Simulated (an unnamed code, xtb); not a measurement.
One start, two levels: CrO2F2, start shape: square planar, trans F/O, F/O.

```xyz
5

Cr     0.0232    -0.0210     0.0095
F     -0.0808     1.4287    -1.3211
F     -1.8480     0.3185     0.5256
O      0.1211    -1.3857     1.2622
O      1.7846    -0.3406    -0.4763
```
Charge 0, spin multiplicity 1.

With GFN2-xTB (xtb) the first stationary point (minimum) lies 510.2 kJ/mol below the start; it rearranges (formed O4–O5), and the centre is four-coordinate with largest angles of 153° and 153°, trans F/O, F/O, with a short O···O contact of 1.34 Å; point group C2v.

Problem. What does PBE0-D3(BJ)/def2-TZVP, restricted in the unnamed code give from the same start?

Solution. A different structure: the first stationary point (saddle of order 2, 309i, 68i cm⁻¹; C2v, four-coordinate with largest angles of 168° and 168°, trans F/O, F/O, probably held by the symmetry of the start) lies 378.3 kJ/mol below the start; after following the imaginary mode down by a further 403.6 kJ/mol, the intended bonds are there, in a shape that is tetrahedral; point group C2v.
Bonds (Å): Cr1–F2 1.699, Cr1–F3 1.699, Cr1–O4 1.535, Cr1–O5 1.535; angles (°): F2–Cr1–F3 109.8, F2–Cr1–O4 109.7, F2–Cr1–O5 109.7, F3–Cr1–O4 109.7, F3–Cr1–O5 109.7, O4–Cr1–O5 108.3.  Bonds are judged by distance (1.2 times the sum of covalent radii, 1.32 for bridging hydrogen, 1.5 where pieces are held stiffly; atoms across a flat four-ring of two O, N, S or halogen bridges, and doubly bridged s-block atoms, are not joined).
